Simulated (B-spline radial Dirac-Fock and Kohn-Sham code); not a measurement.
# Form factor and incoherent scattering function of Sg

System: atomic seaborgium, configuration [Rn] 5f14 6d6 (an excited configuration).

Input file task.json (cfg lists n, l and occupation; rrms is the nuclear radius in fm):

```json
{"items": [{
  "Z": 106,
  "q": 0,
  "cfg": [[1, 0, 2], [2, 0, 2], [2, 1, 6], [3, 0, 2], [3, 1, 6], [3, 2, 10], [4, 0, 2], [4, 1, 6], [4, 2, 10], [4, 3, 14], [5, 0, 2], [5, 1, 6], [5, 2, 10], [5, 3, 14], [6, 0, 2], [6, 1, 6], [6, 2, 6]],
  "A": 269,
  "rrms": 5.9666,
  "do": ["scatter"],
  "s": [0.0, 0.03, 0.04, 0.05, 0.07, 0.09, 0.11, 0.14, 0.17, 0.22, 0.27, 0.34, 0.43, 0.54, 0.68, 0.85, 1.07, 1.35, 1.69, 2.13, 2.67, 3.36, 4.22],
  "pz": [0, 0.1, 0.2, 0.3, 0.4, 0.5, 0.6, 0.8, 1.0, 1.2, 1.4, 1.6, 1.8, 2.0, 2.5, 3.0, 4.0, 5.0, 7.0, 10.0, 15.0, 20.0, 30.0, 40.0, 60.0, 100.0],
  "hv_scatter": [1000, 5000, 8047.8, 17479.3, 20000, 30000, 100000, 500000]
}]}
```

Run with: `python xray_run.py task.json out`

Level of theory: relativistic Hartree-Fock (Dirac-Fock) wave functions, averaged over the configuration; a B-spline atomic structure program. f₀ is the Fourier transform of the spherical electron density, S the Waller-Hartree incoherent function, and s = sin θ/λ.

| s (Å⁻¹) | f₀ | S |
| --- | --- | --- |
| 0 | 106.000 | 0.000 |
| 0.03 | 105.448 | 0.723 |
| 0.04 | 105.033 | 1.241 |
| 0.05 | 104.516 | 1.858 |
| 0.07 | 103.223 | 3.277 |
| 0.09 | 101.656 | 4.795 |
| 0.11 | 99.899 | 6.300 |
| 0.14 | 97.045 | 8.444 |
| 0.17 | 94.058 | 10.461 |
| 0.22 | 89.013 | 13.653 |
| 0.27 | 84.066 | 16.690 |
| 0.34 | 77.519 | 20.676 |
| 0.43 | 69.970 | 25.372 |
| 0.54 | 62.164 | 30.518 |
| 0.68 | 54.225 | 36.287 |
| 0.85 | 46.873 | 42.480 |
| 1.07 | 39.889 | 49.392 |
| 1.35 | 33.406 | 56.841 |
| 1.69 | 27.272 | 63.856 |
| 2.13 | 21.066 | 70.163 |
| 2.67 | 16.177 | 76.109 |
| 3.36 | 13.039 | 82.361 |
| 4.22 | 10.567 | 87.997 |

f₀ starts at the number of electrons, 106, and has fallen to half at s ≈ 0.71 Å⁻¹. The sum of ⟨r²⟩ over the electrons is 84.88 bohr². It fixes the forward electron scattering factor, f_e(0) = (a₀/3)Σ⟨r²⟩ = 14.972 Å.

Values without a named source are computed, but for edge energies of neutral atoms, which are taken from tables.
